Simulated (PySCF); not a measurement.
trans-dichloroethylene (C₂H₂Cl₂), singlet, geometry from GFN2-xTB. Base run: CCSD(T)/def2-SVP run with PySCF.

PySCF was given this input:
```python
from pyscf import gto, scf, cc

mol = gto.Mole()
mol.atom = '''
    Cl    2.106123    0.343046    0.031921
    C     0.549177   -0.369454   -0.001528
    C    -0.549177    0.369454    0.001528
    Cl   -2.106123   -0.343046   -0.031921
    H     0.546211   -1.447747   -0.024711
    H    -0.546211    1.447747    0.024711
'''
mol.basis = 'def2-svp'
mol.charge = 0
mol.spin = 0
mol.verbose = 4
mol.max_memory = 1800
mol.build()

mf = scf.RHF(mol)
mf.kernel()

mycc = cc.CCSD(mf, frozen=12)
mycc.kernel()
et = mycc.ccsd_t()
print('E(CCSD(T)) = %.10f' % (mycc.e_tot + et))
```

Each row names what was changed in the base input (with any setting that the change needs).

```
change         ΔE vs base (mEh)  MP2 correlation (Eh)  CC correlation without the perturbative part (Eh)  basis functions
-------------  ----------------  --------------------  -------------------------------------------------  ---------------
base                      0.000              -0.53194                                           -0.57113               74
method = cisd            98.642                     -                                                  -               74
method = mp2             57.017              -0.53194                                                  -               74
method = ccsd            17.821              -0.53194                                           -0.57113               74
```
